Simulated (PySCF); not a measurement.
Isomers of C3H8O3Si, one GFN2-xTB conformer each. Single-point energies are computed at PBE0/pcSseg-1 (PySCF, gas phase, no added dispersion term), electronic only.

Task: Rank them by PBE0/pcSseg-1 energy, lowest first (kcal/mol).
A. `[CH3:1][C:2](=[O:3])[O:4][CH2:5][O:6][SiH3:7]` with C1–C2–O4–C5 -178°, C2–O4–C5–O6 -79°, O4–C5–O6–Si7 71°
B. `[CH3:1][O:2][SiH2:3][O:4][CH2:5][CH:6]=[O:7]` with C1–O2–Si3–O4 177°, O2–Si3–O4–C5 46°, Si3–O4–C5–C6 -168°, O4–C5–C6–O7 -177°
C. `[CH3:1][O:2][SiH:3]1[O:4][CH2:5][CH2:6][O:7]1` with C1–O2–Si3–O4 152°, O2–Si3–O4–C5 127°, Si3–O4–C5–C6 2°, O4–C5–C6–O7 -15°, C5–C6–O7–Si3 20°
D. `[OH:1][SiH:2]1[O:3][CH2:4][CH2:5][CH2:6][O:7]1` with H–O1–Si2–O3 59°, O1–Si2–O3–C4 -153°, Si2–O3–C4–C5 47°, O3–C4–C5–C6 -60°, C4–C5–C6–O7 59°

Result: D (0.0), C (20.1), A (54.1), B (54.8).

As drawn, the lowest has an O–H bond, which the highest lacks; the highest has a C=O bond, which the lowest lacks. Neighbours under 2.5 kcal/mol apart (CC(=O)OCO[SiH3] and CO[SiH2]OCC=O) can change places with a better method, another conformer or zero-point energy. GFN2-xTB itself gives, in the same order: 0.0, 10.3, 52.0, 54.7. Both levels put the same isomer lowest; measured from each level's own lowest isomer, the values differ by up to 9.8 kcal/mol (CO[SiH]1OCCO1: 10.3 against 20.1).

Task: Which frontier levels, dipoles and rotational constants go with these structures?

Result: 
```tsv
SMILES	HOMO (eV, PBE0/pcSseg-1)	LUMO (eV)	dipole (D)	A, B, C (MHz)
O[SiH]1OCCCO1	-8.14	1.24	2.95	3970, 1998, 1500
CO[SiH]1OCCO1	-7.79	1.29	0.88	5682, 1512, 1308
CC(=O)OCO[SiH3]	-8.30	-0.07	1.86	4030, 1478, 1230
CO[SiH2]OCC=O	-7.49	-0.76	3.93	6046, 869.6, 787.9
```

Run times: 4 timed runs behind this (PBE0/pcSseg-1 NMR shielding; inputs of 15 atoms) took 9.9 to 47 s of wall time each, on one thread of various AMD EPYC, Arm Neoverse and Intel Xeon processors. The hosts were shared with other jobs.
